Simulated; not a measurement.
Series: bare boron clusters. All species are isolated molecules in the gas phase. Each species was relaxed from one start; no search for lower structures was made at this level. Multiplicities of some members were assumed. Strings in code marks are SMILES.

The HOMO–LUMO gap from two functionals at the same geometries (PBE0-D3(BJ)/def2-SVP), both: PBE-D3(BJ)/def2-SVPD and B3LYP-D3(BJ)/def2-SVPD. B3LYP has the VWN-RPA correlation part, as in Gaussian.

```
species                            PBE-D3(BJ)/def2-SVPD (eV)
---------------------------------  -------------------------
B7+ (capped hexagon)                                    1.64
B12 (quasi-planar)                                      2.16
B24 double ring                                         1.29
B36 (hexagon with a central hole)                       1.11
```

**Question.** What does B3LYP-D3(BJ)/def2-SVPD give for each?

**Answer.** 
- B7+ (capped hexagon): 3.21
- B12 (quasi-planar): 3.56
- B24 double ring: 1.93
- B36 (hexagon with a central hole): 1.93
Over these rows, drawn at random from the members with no instability flagged (it was tested for open shells, ions and some series alone), PBE minus B3LYP-D3(BJ): mean -1.11 eV, from -1.57 eV to -0.64 eV.
